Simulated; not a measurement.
Ra LXXI, 18 electrons, occupied as [Ar] (the NIST ground configuration).

Calculated with a radial shooting solver on a logarithmic mesh with Libxc functionals: non-relativistic Kohn-Sham, PBE, spin-unpolarised, spherical densities, point nucleus; relativity is left out, which matters for an element this heavy.

Energy parts (hartree):
| part | energy |
|---|---|
| total | -17403.6872 |
| kinetic | 17402.8046 |
| electron-nucleus | -36276.3611 |
| Hartree | 1664.0801 |
| exchange-correlation | -194.2108 |

Orbitals (lengths in bohr, moments of r in powers of bohr; <r^-3> diverges for s and p1/2):
1s: occ. 2; eigenvalue (hartree) -3575.500; <r^2> 0.0003946
2s: occ. 2; eigenvalue (hartree) -781.0497; <r^2> 0.005953
2p: occ. 6; eigenvalue (hartree) -763.5664; <r^-3> 24890; <r^2> 0.004370
3s: occ. 2; eigenvalue (hartree) -318.1253; <r^2> 0.03208
3p: occ. 6; eigenvalue (hartree) -311.1476; <r^-3> 6528; <r^2> 0.02885
3d: occ. 0; eigenvalue (hartree) -300.2039; <r^-3> 1201; <r^2> 0.02115
4s: occ. 0; eigenvalue (hartree) -171.1984; <r^2> 0.1073

The highest occupied level is 3p at -8466.8 eV. For comparison, the ionisation energy in NIST's Atomic Spectra Database is 8730 eV (theoretical). In exact Kohn-Sham theory the highest level is minus the ionisation energy, but local and semilocal functionals leave it too shallow, through self-interaction and a potential that decays too fast; potentials with the right tail come closer. The density falls to 0.001 e/bohr^3 at r = 0.51 bohr. Virial ratio -V/T = 2.00005. The electron density at the nucleus is 4.905e+05 e/bohr^3. Summed over all electrons, <r^2> = 0.2762 bohr^2, which gives a Langevin (diamagnetic) susceptibility term of -0.219 x 10^-6 cm^3/mol.

Run time: the calculation behind this took 5.4 s of wall time on one thread (processor not recorded).
